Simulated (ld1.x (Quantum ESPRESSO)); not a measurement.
Am (Z = 95): TM pseudisation with LDA (PZ), scalar-relativistic reference atom.

- Element: Am (Z = 95)
- Generator: ld1.x (Quantum ESPRESSO) 7.5
- Type: norm-conserving Troullier–Martins (Kleinman–Bylander form)
- Functional: LDA (PZ)
- Relativity: scalar-relativistic
- Frozen core: [Xe] 4f14 5d10
- Valence charge: 17
- Reference configuration: 5f7 6s2 6p6 6d0 7s2 7p0
- Partial waves: 6s (bound): rc 1.45 bohr; 6d (bound, empty): rc 0.80 bohr; 5f (bound): rc 1.60 bohr; 6p (bound): rc 2.05 bohr
- Local potential: the p channel
- Core correction: none

Occupied shells without a wave of their own: 7s. They enter only through the test configuration that unscreens the potential.

All-electron outer shells of the reference configuration (LDA (PZ), scalar-relativistic, ld1.x):

| shell | level (eV) | outermost node (bohr) | outermost maximum (bohr) |
| --- | --- | --- | --- |
| 5p | -232.75 | 0.39 | 0.67 |
| 5d | -111.20 | 0.41 | 0.75 |
| 6s | -51.07 | 0.73 | 1.26 |
| 6p | -23.03 | 0.83 | 1.52 |
| 7s | -4.07 | 1.66 | 3.39 |
| 5f | -2.68 | 0.41 | 0.96 |
| 6d | -1.35 | 1.01 | 2.45 |
| 7p | -1.00 | 2.15 | 5.12 |

**Question.** Estimate the cutoffs (Ry, on a coarse ladder) from which the occupation-weighted sum of valence levels, in a spherical-Bessel basis at the reference potential, stays within 10 and 1 mRy of its value at 400 Ry.

**Answer.** 110 Ry and 140 Ry.

**Question.** Does the potential have ghost states?

**Answer.** Ghost state, extra bound levels that the all-electron valence spectrum of the same l lacks: d at -52.7 eV. A true bound ghost makes a file unfit for plane-wave use.

Its largest configuration-test error is -1278 meV (5f6 6s2 6p6 6d0 7s0 7p0), which is poor. 3 of 9 tests not solved or not reliable. Not counted: 5f6 6s2 6p6 6d1 7s2 7p0 (solver errors, printed error -27.3 eV); 5f7 6s2 6p6 6d0 7s0 7p1 (solver errors, printed error -2.8 eV); 5f7 6s2 6p6 6d0 7s1 7p1 (solver errors, printed error -2.0 eV).

Cost: the run behind this took 5.9 s (wall time) on one thread (processor not recorded).
